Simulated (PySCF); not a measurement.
Compound: C4H7F5N2Si.
Atom-mapped SMILES: `[CH3:1][NH:2][SiH2:3]/[N:4]=[CH:5]/[C:6]([F:7])([F:8])[C:9]([F:10])([F:11])[F:12]` (hydrogens: H13, H14, H15 on C1; H16 on N2; H17, H18 on Si3; H19 on C5)

Structure optimised with GFN2-xTB, isolated species.

Entries marked ? are missing. Bonds in one row agree within 0.01 Å.

| coordinate | value |
| --- | --- |
| C1–N2 | 1.442 Å |
| N2–Si3 | 1.706 Å |
| Si3–N4 | 1.742 Å |
| N4=C5 | ? |
| C5–C6 | 1.523 Å |
| C6–F7, C6–F8 | 1.354 Å |
| C6–C9 | ? |
| C9–F10, C9–F11, C9–F12 | ? |
| C1–H13, C1–H14, C1–H15 | 1.091 Å |
| N2–H16 | 1.010 Å |
| Si3–H17, Si3–H18 | 1.467 Å |
| C5–H19 | 1.095 Å |
| C1–N2–Si3 | ? |
| N2–Si3–N4 | ? |
| Si3–N4–C5 | 131.3° |
| N4–C5–C6 | 119.7° |
| C5–C6–F7 | 111.6° |
| C5–C6–C9 | 111.7° |
| F7–C6–F8 | 106.2° |
| F7–C6–C9 | 108.3° |
| C6–C9–F10 | ? |
| C6–C9–F11 | ? |
| F10–C9–F11 | 107.6° |

Fill in the missing values.

- N4=C5 = 1.236 Å, drawn double (C=N nitrogen to C=N carbon); 0.20 Å below the sum of covalent radii, 1.44 Å.
- C6–C9 = 1.550 Å, drawn single (CF2 carbon to CF3 carbon); 0.03 Å above the sum of covalent radii, 1.52 Å.
- C9–F10, C9–F11, C9–F12 = 1.332 Å, drawn single (CF3 carbon to fluorine of a CF3 group); equal to the sum of covalent radii, 1.33 Å.
- C1–N2–Si3 = 124.1°, at the silicon-bound nitrogen; the outer atoms are 2.783 Å apart.
- N2–Si3–N4 = 99.8°, at the SiH2 silicon; the outer atoms are 2.638 Å apart.
- C6–C9–F10 = 110.2°, at the CF3 carbon; the outer atoms are 2.370 Å apart.
- C6–C9–F11 = 111.9°, at the CF3 carbon; the outer atoms are 2.389 Å apart.

Radii are Cordero's, carbon taken as 0.76, 0.73 or 0.69 Å for four, three, and two or fewer neighbours.

Stationary, but not proved a minimum. One conformer, not necessarily the lowest (C1–N2–Si3–N4 174°, N2–Si3–N4–C5 143°, N4–C5–C6–F7 -69°).

These are computed values.

The PBE0/pcSseg-1 NMR shielding run behind this (19 atoms in its input) took 47 s of wall time on one thread (processor not recorded).
